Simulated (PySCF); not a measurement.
Two-photon absorption: `FB(C1=CC(=C)C=C1)F`, C6H5BF2

Molfile (atoms numbered from 1):
```
C6H5BF2
     RDKit          3D

 14 14  0  0  0  0  0  0  0  0999 V2000
   -2.4959   -0.4278   -0.1529 C   0  0  0  0  0  0  0  0  0  0  0  0
   -1.2231   -0.0469   -0.0071 C   0  0  0  0  0  0  0  0  0  0  0  0
   -0.7235    1.2199    0.5230 C   0  0  0  0  0  0  0  0  0  0  0  0
    0.6169    1.1898    0.4950 C   0  0  0  0  0  0  0  0  0  0  0  0
    1.0717   -0.0969   -0.0551 C   0  0  0  0  0  0  0  0  0  0  0  0
    2.5370   -0.5276   -0.2544 B   0  0  0  0  0  0  0  0  0  0  0  0
    2.8754   -1.7043   -0.7576 F   0  0  0  0  0  0  0  0  0  0  0  0
    3.5717    0.2341    0.0574 F   0  0  0  0  0  0  0  0  0  0  0  0
   -0.0387   -0.8247   -0.3506 C   0  0  0  0  0  0  0  0  0  0  0  0
   -3.3133    0.2153    0.1285 H   0  0  0  0  0  0  0  0  0  0  0  0
   -2.7509   -1.3934   -0.5577 H   0  0  0  0  0  0  0  0  0  0  0  0
   -1.3571    2.0152    0.8665 H   0  0  0  0  0  0  0  0  0  0  0  0
    1.2953    1.9598    0.8123 H   0  0  0  0  0  0  0  0  0  0  0  0
   -0.0662   -1.8130   -0.7694 H   0  0  0  0  0  0  0  0  0  0  0  0
  1  2  2  0
  2  3  1  0
  3  4  2  0
  4  5  1  0
  5  6  1  0
  6  7  1  0
  6  8  1  0
  5  9  2  0
  9  2  1  0
  1 10  1  0
  1 11  1  0
  3 12  1  0
  4 13  1  0
  9 14  1  0
M  END
```

Computed, not measured: TDDFT PBE0/aug-cc-pVDZ excited states, vertical, gas phase (PySCF). Geometry: GFN2-xTB.

(1) How strongly do the lowest singlets absorb one photon, and two photons of half the energy?

Answers

(1) δ for parallel linear polarisation; σ at the peak of a Lorentzian of half width 0.1 eV, single beam; Ω is circular over linear.
| state | E (eV) | f | photon λ (nm) | δ (au) | σ (GM) | Ω | main |
| --- | --- | --- | --- | --- | --- | --- | --- |
| S1 | 3.17 | 0.003 | 783 | 1.35 | 0.01 | 1.15 | HOMO→LUMO 0.99 |
| S2 | 5.02 | 0.289 | 494 | 89.1 | 0.82 | 0.81 | HOMO−1→LUMO 0.82, HOMO→LUMO+2 0.14 |
| S3 | 5.75 | 0.000 | 432 | <0.1 | 0.00 | – | HOMO−2→LUMO 0.95 |
| S4 | 5.86 | 0.000 | 423 | 66.8 | 0.84 | 1.50 | HOMO→LUMO+1 0.93 |
| S5 | 6.07 | 0.524 | 409 | 454 | 6.12 | 1.50 | HOMO→LUMO+2 0.78, HOMO−1→LUMO 0.13 |

Among these, the strongest one-photon state is S5, the strongest two-photon state S5, with a dipole change of 3.0 D (relaxed, norm of the difference vector).

Run time: the PySCF run behind this (14 atoms in its input) took 60 s on one thread of Arm Neoverse V1. The host was shared with other jobs, which can slow a run.
